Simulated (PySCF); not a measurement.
## Os(C5H4Me)(CO)2(SiCl3): computed shieldings and shifts

Os(C5H4Me)(CO)2(SiCl3), C8H7Cl3O2OsSi, point group C1.

Cartesian coordinates in Å; atom numbers follow the order of the lines, from 1:
```xyz
22

Os   -0.441    0.066   -0.575
C     0.752    0.803    1.257
C     1.906    1.749    1.215
C    -0.618    1.140    1.452
C    -1.382   -0.076    1.498
C    -0.483   -1.163    1.342
C     0.833   -0.629    1.174
H     2.694    1.388    0.541
H     2.346    1.848    2.220
H     1.593    2.747    0.880
H    -1.011    2.150    1.564
H    -2.458   -0.153    1.644
H    -0.752   -2.218    1.330
H     1.742   -1.212    1.035
C     0.764    0.650   -1.897
O     1.547    1.023   -2.648
C    -1.899    0.729   -1.571
O    -2.807    1.159   -2.126
Si   -0.598   -1.951   -1.785
Cl    1.107   -3.124   -1.512
Cl   -2.163   -3.180   -1.155
Cl   -0.835   -1.790   -3.840
```

GIAO calculations in PySCF on the PBE0-D3(BJ)/def2-SVP structure: isolated species, scalar relativity only through the core potential, equivalent atoms averaged; basis pcSseg-1 (def2-TZVP on Os).

**Question.** Give the isotropic shieldings (ppm) with PBE0, wB97X-D.

**Answer.** 
```csv
atoms,environment,PBE0,wB97X-D
Cl20/Cl21/Cl22,chlorine bonded to Si,694,707
Si19,"silicon bonded to 3 Cl, Os",247.4,240.7
O16/O18,oxygen bonded to C,-53.5,-56.6
C15/C17,"carbon bonded to O, Os",-31.9,-34.4
C2,"carbon bonded to 3 C, Os",69.0,68.9
C5/C6,"carbon bonded to 2 C, Os, H",91.4,91.4
C4/C7,"carbon bonded to 2 C, Os, H",97.4,97.9
C3,"carbon bonded to C, 3 H",168.9,169.0
H12/H13,"hydrogen on a carbon bonded to 2 C, Os",26.30,26.42
H11/H14,"hydrogen on a carbon bonded to 2 C, Os",26.51,26.65
H8/H9/H10,hydrogen on a carbon bonded to C,29.26,29.41
HOMO–LUMO gap (eV),–,6.10,9.53
```

**Question.** And the chemical shifts, against references computed in the same way?

**Answer.** 
| atoms | nucleus, reference | PBE0 | wB97X-D |
| --- | --- | --- | --- |
| Cl20/Cl21/Cl22 | ³⁵Cl, HCl | 249 | 233 |
| Si19 | ²⁹Si, TMS | 104.6 | 112.2 |
| O16/O18 | ¹⁷O, H2O | 388.1 | 389.8 |
| C15/C17 | ¹³C, TMS | 216.3 | 218.9 |
| C2 | ¹³C, TMS | 115.4 | 115.7 |
| C5/C6 | ¹³C, TMS | 93.1 | 93.2 |
| C4/C7 | ¹³C, TMS | 87.0 | 86.6 |
| C3 | ¹³C, TMS | 15.5 | 15.6 |
| H12/H13 | ¹H, TMS | 4.96 | 4.96 |
| H11/H14 | ¹H, TMS | 4.75 | 4.73 |
| H8/H9/H10 | ¹H, TMS | 2.01 | 1.97 |

**Question.** Which part of the shielding of Cl20/Cl21/Cl22 depends on the functional?

**Answer.** Diamagnetic: PBE0 1147, wB97X-D 1147 ppm; paramagnetic: PBE0 -453, wB97X-D -441 ppm. The diamagnetic part, set mainly by inner electrons, hardly moves; the paramagnetic part goes with low-lying magnetically allowed excitations and carries the spread.

Os is described by an effective core potential, so it has no shielding of its own here; spin–orbit effects on the atoms bonded to it, which can be large, are absent, and the values of these neighbours are rough. The averaged C atoms aren't alike in the static structure (σ from 83 to 100 ppm); the average presumes fast exchange among these sites. Unscaled 17O shifts of doubly bonded oxygen tend to come out too high, by tens of ppm or more. Experimental scales use liquid or dissolved standards, which lie at an offset from isolated H2O (liquid H2O: subtract about 36 ppm).

Wall time of the runs with 22 atoms in the input: PBE0/pcSseg-1 Os:def2-TZVP NMR shielding, 3.1 min; wB97X-D/pcSseg-1 Os:def2-TZVP NMR shielding, 4.4 min. They ran on 2 threads of Intel Xeon Platinum 8259CL. Each time covers all that its run computed. The hosts were shared, so the times are rough.
